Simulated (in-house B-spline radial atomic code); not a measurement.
Configurations of Mt⁴⁺, with energies counted from [Rn] 5f14 6d5. Method: Dirac-Hartree-Fock, average of configuration, Fermi nucleus of rms radius 6.01962 fm. Calculated with a B-spline radial code for spherical atoms. Energies include first-order Breit, QED and recoil terms.

Occupations are held fixed; configurations that lie above the ionisation limit could autoionise.

| configuration | E - E(ref) (eV) | highest orbital | its <r> (bohr) |
| --- | --- | --- | --- |
| [Rn] 5f14 6d4 8s1 | 26.735 | 8s1/2 | 4.322 |
| [Rn] 5f14 5g1 6d4 | 37.207 | 5g7/2 | 5.379 |
| [Rn] 5f14 6d4 10s1 | 40.765 | 10s1/2 | 10.1 |
| [Rn] 5f14 6d4 6g1 | 41.368 | 6g7/2 | 8.597 |
| [Xe] 4f14 5d10 5f14 6s2 6p5 6d5 9s1 | 92.537 | 9s1/2 | 6.885 |
| [Xe] 4f14 5d10 5f14 5g1 6s2 6p5 6d5 | 93.791 | 5g7/2 | 5.362 |
| [Xe] 4f13 5d10 5f14 6s2 6p6 6d6 | 886.75 | 6d5/2 | 1.685 |
| [Xe] 4f13 5d10 5f14 6s2 6p6 6d5 9p1 | 926.95 | 9p3/2 | 8.144 |

Problem. Order these further configurations by energy, lowest first.
A. [Xe] 4f14 5d10 5f14 6s2 6p5 6d5 8s1
B. [Rn] 5f13 6d5 7p1
C. [Rn] 5f13 6d5 10s1
D. [Xe] 4f13 5d10 5f14 6s2 6p6 6d5 7p1
E. [Rn] 5f13 6d5 8p1

Solution. B (66.523 eV), E (82.678 eV), A (83.193 eV), C (92.222 eV), D (903.66 eV).

Problem. How far above the reference does [Rn] 5f14 6d4 9g1 lie?

Solution. 46.678 eV; its least bound orbital is 9g7/2 with <r> = 21.93 bohr.

Problem. How far above the reference does [Rn] 5f13 6d5 6g1 lie?

Solution. 92.875 eV; its least bound orbital is 6g7/2 with <r> = 8.574 bohr.

Problem. How far above the reference does [Xe] 4f14 5d10 5f14 6s2 6p5 6d6 lie?

Solution. 55.786 eV; its least bound orbital is 6d5/2 with <r> = 1.719 bohr.

Cost: 18 timed runs behind this needed 1.9 to 4.8 s of wall time each (median 2.3 s), on one thread (processor not recorded).
